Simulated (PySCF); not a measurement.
Order these species by their calculated properties.

Species are written as SMILES; each is one conformer at its optimised geometry, gas phase, non-relativistic unless stated; the electronic structure was computed with PySCF and density fitting.

Dipoles, sizes and rotational constants follow the conformer. The torsions of the flexible species, by atom-mapped SMILES:
- `[CH3:1][CH:2]([CH3:3])[SiH2:4]/[CH:5]=[CH:6]/[SiH2:7][PH2:8]`: C1–C2–Si4–C5 -60°, C2–Si4–C5–C6 103°, C5–C6–Si7–P8 -1°, H–P8–Si7–C6 -48°, H–P8–Si7–C6 46°
- `[CH3:1][O:2][C:3]1=[CH:4][C@H:5]([F:6])[C:7]1=[O:8]`: C1–O2–C3–C4 180°
- `[CH3:1][O:2][CH2:3][SiH2:4][S:5][SiH3:6]`: C1–O2–C3–Si4 180°, O2–C3–Si4–S5 -56°, C3–Si4–S5–Si6 36°
- `[CH3:1][CH:2]([CH3:3])[CH2:4][n:5]1[n:6][n:7][cH:8][c:9]1[SiH3:10]`: C1–C2–C4–N5 172°, C2–C4–N5–N6 96°
- `[CH2:1]=[CH:2][C:3](=[O:4])[C:5]#[N:6]`: C1–C2–C3–O4 0°
- `[O:1]=[C:2]([O-:3])[c:4]1[s:5][cH:6][cH:7][c:8]1[C:9]([F:10])([F:11])[F:12]`: O1–C2–C4–S5 0°, C7–C8–C9–F10 0°
- `[CH3:1][C:2]([CH3:3])([CH3:4])[c:5]1[cH:6][cH:7][cH:8][cH:9][o+:10]1`: C1–C2–C5–C6 60°
- `[CH3:1][n:2]1[cH:3][c:4]([Si:5]([CH3:6])([CH3:7])[CH3:8])[n:9][n:10]1`: C3–C4–Si5–C6 -162°

The conformers of `FC[C@H](F)OCCC(F)(F)F`, `CS[SiH2]OC(C)(C)C(=O)O` and `C[SiH]1CCP([SiH3])CC1` aren't listed.

(1) Rank by dipole moment, lowest first (PBE0/pcSseg-1 at GFN2-xTB geometries).
A. `C1=C(C(=O)[C@H]1F)OC`
B. `C=CC(=O)C#N`
C. `CC(C)[SiH2]/C=C/[SiH2]P`
D. `C(OC)[SiH2]S[SiH3]`
E. `CC(C)Cn1nncc1[SiH3]`

(2) Give the two extremes of that set in atomic units.

(3) Rank by smallest rotational constant, lowest first (GFN2-xTB).
A. `COC[SiH2]S[SiH3]`
B. `CC(C)[SiH2]/C=C/[SiH2]P`
C. `C=CC(=O)C#N`
D. `O=C([O-])c1sccc1C(F)(F)F`
E. `CC(C)CN1N=NC=C1[SiH3]`

(4) By how much do the two ends of that ranking differ?

(5) Rank by HOMO–LUMO gap, lowest first (PBE0/pcSseg-1 at GFN2-xTB geometries).
A. `CC(C)(C)c1cccc[o+]1`
B. `C[SiH]1CCP([SiH3])CC1`
C. `CS[SiH2]OC(C)(C)C(=O)O`
D. `CN1C=C([Si](C)(C)C)N=N1`
E. `CC(Cn1nncc1[SiH3])C`
F. `FC[C@H](F)OCCC(F)(F)F`
G. `CC(C)[SiH2]/C=C/[SiH2]P`

(6) Rank by HOMO energy, lowest first (PBE0/pcSseg-1 at GFN2-xTB geometries).
A. `C=CC(C#N)=O`
B. `C[SiH]1CCP([SiH3])CC1`
C. `C(n1c([SiH3])cnn1)C(C)C`
D. `n1n(cc([Si](C)(C)C)n1)C`
E. `CS[SiH2]OC(C)(C)C(=O)O`
F. `COC[SiH2]S[SiH3]`

(7) By how much do the two ends of that ranking differ?

## Answers

(1) C (1.55 D), A (2.99 D), D (3.63 D), B (4.07 D), E (4.31 D).

(2) `CC(C)[SiH2]/C=C/[SiH2]P`: 0.61 au; `CC(C)Cn1nncc1[SiH3]`: 1.70 au.

(3) B (0.388 GHz), D (0.504 GHz), E (0.629 GHz), A (0.949 GHz), C (1.972 GHz).

(4) By 1.584 GHz, between `C=CC(=O)C#N` and `CC(C)[SiH2]/C=C/[SiH2]P`.

(5) A (5.57 eV), C (5.74 eV), G (6.61 eV), B (7.00 eV), E (7.10 eV), D (7.31 eV), F (10.41 eV).

(6) A (-8.85 eV), C (-7.55 eV), D (-7.30 eV), F (-7.08 eV), B (-6.59 eV), E (-6.22 eV).

(7) By 2.63 eV, between `CS[SiH2]OC(C)(C)C(=O)O` and `C=CC(=O)C#N`.

Time and hardware: 11 timed runs behind this (PBE0/pcSseg-1 NMR shielding; inputs of 9 to 23 atoms) took 15 s to 2.4 min of wall time each (median 50 s), on one thread of various AMD EPYC, Arm Neoverse and Intel Xeon processors (where recorded). Some hosts were shared with other jobs, which can slow a run.
